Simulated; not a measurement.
The numbers below are computed, except where a source is named.
Species: Tc IV. Configuration: [Kr] 4d4 (the NIST ground configuration). Level of theory: scalar-relativistic Kohn-Sham, PBE, spin-polarised, spherical densities, finite nucleus; open shells are filled with parallel spins first (spin-orbit coupling, left out, can overturn this in heavy ions); Fermi nuclear charge, rms radius 4.4112 fm (a radial shooting solver on a logarithmic mesh with Libxc functionals).

Unscreened Slater integrals over Kohn-Sham orbitals (hartree). They are taken over the spin-up orbitals.

F0(4d,4d): 0.59870
F2(4d,4d): 0.30364
F4(4d,4d): 0.19954
F0(4d,4p): 0.67002
F2(4d,4p): 0.33198
G1(4d,4p): 0.41490
G3(4d,4p): 0.25411
F0(4d,4s): 0.69186
G2(4d,4s): 0.30093
F0(4d,3d): 0.80597
F2(4d,3d): 0.14866
F4(4d,3d): 0.064268
G0(4d,3d): 0.047765
G2(4d,3d): 0.053935
G4(4d,3d): 0.040642
F0(4p,4p): 0.77585
F2(4p,4p): 0.40916
F0(4p,4s): 0.81118
G1(4p,4s): 0.55133
F0(4p,3d): 1.0041
F2(4p,3d): 0.23290
G1(4p,3d): 0.074421
G3(4p,3d): 0.071985
F0(4s,4s): 0.85260
F0(4s,3d): 1.0861
G2(4s,3d): 0.088640
F0(3d,3d): 2.2824
F2(3d,3d): 1.1268
F4(3d,3d): 0.71644

Derived for the open shells (J is the average intra-shell exchange parameter used in DFT+U). 4d: Racah B = F2/49 - 5 F4/441 = 0.003934 hartree, C = 35 F4/441 = 0.01584 hartree, C/B = 4.03, F4/F2 = 0.657, J = (F2 + F4)/14 = 0.03594 hartree.

Timing: the calculation behind this needed 0.19 s (wall time) on one thread (processor not recorded).
